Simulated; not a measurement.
Reactions of C2H6AlFSi (`F[C]([AlH2])=C[SiH3]`).

Computed with an electronic-structure code on PBE0-D4/def2-TZVP structures; ΔE is electronic, products minus reactants. CCSD(T)/CBS is the MP2 limit (def2-TZVPP, def2-QZVPP) plus CCSD(T) − MP2 in def2-TZVPP, frozen cores. This one scheme is used for every species. Double bonds are as drawn, so ΔE can hold a change between cis and trans. For Br, Ga, Se outer-core shells are correlated without core-valence functions, which leaves a few kJ/mol of doubt a bond. Scalar relativity is left out up to krypton. Each species was taken in one conformer, which may not be the lowest.

(1) Order these by ΔE at CCSD(T)/CBS, lowest first. (Estimate.)
A. `F/[C]([AlH2])=C\[SiH3]` + `F[CH2][GaH][SH]` → `[SiH3][CH2][GaH][SH]` + `F/C=[C](\F)[AlH2]`
B. `F/[C]([AlH2])=C\[SiH3]` + `C/C=C/N` → `C/C=C\[NH][AlH2]` + `F/C=C/[SiH3]`
C. `F/[C]([AlH2])=C\[SiH3]` + `FCCF` → `FCC[SiH3]` + `F/C=[C](\F)[AlH2]`
D. `F/[C]([AlH2])=C\[SiH3]` + HBr → `F/C(Br)=C\[SiH3]` + `[AlH3]`
E. `F/[C]([AlH2])=C\[SiH3]` + CH₃OH → `C[O][AlH2]` + `F/C=C/[SiH3]`
F. `F/[C]([AlH2])=C\[SiH3]` + `C/N=C/[SeH]` → `C/N=C\[Se][AlH2]` + `F/C=C/[SiH3]`
G. `F/[C]([AlH2])=C\[SiH3]` + `C=C[SiH3]` → `C=C[SiH2][AlH2]` + `F/C=C/[SiH3]`
H. `F/[C]([AlH2])=C\[SiH3]` + `N[SiH](F)S` → `N[SiH]([SiH3])S` + `F/C=[C](\F)[AlH2]`

Largest T1 diagnostic: 0.013, for `F/[C]([AlH2])=C\[SiH3]`.

## Answers

(1) E (-32.0 kcal/mol), F (-28.9 kcal/mol), B (-24.5 kcal/mol), A (-7.9 kcal/mol), G (+1.3 kcal/mol), C (+3.2 kcal/mol), D (+16.7 kcal/mol), H (+60.9 kcal/mol).

Wall-clock times of runs on species here (2 to 13 atoms): PBE0-D4/def2-TZVPP single point (20 runs), 0.35 to 4.3 s each; MP2/def2-QZVPP single point (17 runs), 4.7 to 44 s each; PBE0-D4/def2-TZVP relaxation (20 runs), 1.1 s to 2.1 min each; PBE0-D4/def2-TZVP vibrational analysis (14 runs), 3.5 s to 3.4 min each. They ran on 2 to 4 threads of various AMD EPYC, Arm Neoverse and Intel Xeon processors (where recorded). Some hosts were shared, and the program was a development build.
